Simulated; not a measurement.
Values are calculated unless marked as measured or tabulated.
All-electron atom: Og I in [Rn] 5f14 6d10 7s2 7p6 (a chosen configuration; the ground configuration is not known).

Code: a radial shooting solver on a logarithmic mesh with Libxc functionals. Model: Dirac Kohn-Sham, PBE, spin-unpolarised, spherical densities, finite nucleus; Fermi nuclear charge, rms radius 6.14 fm (estimated from 0.836 A^(1/3) + 0.57 fm).

Energy parts (eV):
| part | energy |
|---|---|
| total | -1492336.72 |
| kinetic | 2280796.73 |
| electron-nucleus | -4271390.12 |
| Hartree | 519632.33 |
| exchange-correlation | -21375.67 |

Orbitals (lengths in bohr, moments of r in powers of bohr; <r^-3> diverges for s and p1/2):
| orbital | occ. | eigenvalue (eV) | <r> | <r^-3> |
|---|---|---|---|---|
| 1s1/2 | 2 | -221553.1 | 0.008827 | - |
| 2s1/2 | 2 | -46272.02 | 0.03613 | - |
| 2p1/2 | 2 | -45389.36 | 0.02738 | - |
| 2p3/2 | 4 | -30614.74 | 0.04195 | 91140 |
| 3s1/2 | 2 | -12565.55 | 0.09677 | - |
| 3p1/2 | 2 | -12072.57 | 0.08867 | - |
| 3p3/2 | 4 | -8466.440 | 0.1147 | 25450 |
| 3d3/2 | 4 | -7633.820 | 0.09740 | 4629 |
| 3d5/2 | 6 | -7064.146 | 0.1042 | 2923 |
| 4s1/2 | 2 | -3698.436 | 0.2079 | - |
| 4p1/2 | 2 | -3442.598 | 0.2025 | - |
| 4p3/2 | 4 | -2396.704 | 0.2492 | 7658 |
| 4d3/2 | 4 | -1986.457 | 0.2400 | 1377 |
| 4d5/2 | 6 | -1828.632 | 0.2518 | 834.4 |
| 4f5/2 | 6 | -1292.782 | 0.2306 | 230.9 |
| 4f7/2 | 8 | -1245.552 | 0.2361 | 206.6 |
| 5s1/2 | 2 | -1021.462 | 0.4077 | - |
| 5p1/2 | 2 | -901.5840 | 0.4112 | - |
| 5p3/2 | 4 | -590.3730 | 0.4998 | 2277 |
| 5d3/2 | 4 | -412.6060 | 0.5221 | 377.0 |
| 5d5/2 | 6 | -370.4956 | 0.5467 | 223.7 |
| 5f5/2 | 6 | -157.1090 | 0.6061 | 49.34 |
| 5f7/2 | 8 | -147.3183 | 0.6202 | 43.48 |
| 6s1/2 | 2 | -218.1422 | 0.8061 | - |
| 6p1/2 | 2 | -170.9634 | 0.8451 | - |
| 6p3/2 | 4 | -96.5754 | 1.056 | 515.0 |
| 6d3/2 | 4 | -39.1676 | 1.262 | 64.15 |
| 6d5/2 | 6 | -32.2196 | 1.344 | 36.23 |
| 7s1/2 | 2 | -26.9881 | 1.808 | - |
| 7p1/2 | 2 | -14.6305 | 2.090 | - |
| 7p3/2 | 4 | -5.4939 | 2.976 | 51.08 |

The highest occupied level is 7p3/2 at -5.494 eV. The electron density at the nucleus is 6.103e+07 e/bohr^3.

Run time: the run behind this took 0.18 s of wall time on one thread (processor not recorded).
